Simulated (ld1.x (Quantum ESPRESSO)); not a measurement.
PBEsol PAW dataset for iron, fully relativistic all-electron reference.

ld1.x (Quantum ESPRESSO) 7.5 input, shortened:

```
&input
   title='Fe', zed=26., rel=2, dft='PBESOL', iswitch=3,
   config='[Ar] 3d6 4s2 4p0', rel_dist='average'
 /
 &inputp
   pseudotype=3, lpaw=.true., tm=.true., lloc=-1, rcloc=1.40,
   nlcc=.true., new_core_ps=.true.,
   which_augfun='PSQ', rmatch_augfun_nc=.true.
 /
6
3S  1  0   2.00   0.00  1.60  1.70  0.0
4S  2  0   2.00   0.00  1.60  1.70  0.0
3P  2  1   6.00   0.00  1.20  1.35  0.0
4P  3  1   0.00   0.00  1.20  1.35  0.0
3D  3  2   6.00   0.00  0.70  0.95  0.0
3D  3  2   0.00   2.25  0.70  0.95  0.0
 &test
   configts(1)='3s2 3p6 3d6 4s2 4p0'
 /
```

Open shells are filled in proportion to 2j + 1 (rel_dist='average').

Calculated quality:

* Configuration tests: 1 of 7 tests not solved or not reliable; not counted: 3s2 3p6 3d4 4s0 4p0 (solver errors, printed error +21.1 eV)
* Density cutoff estimated by the generator: 829 Ry

The ghost test of this file was not conclusive.

Generation and tests took about 4.4 s on one core of a shared server CPU.
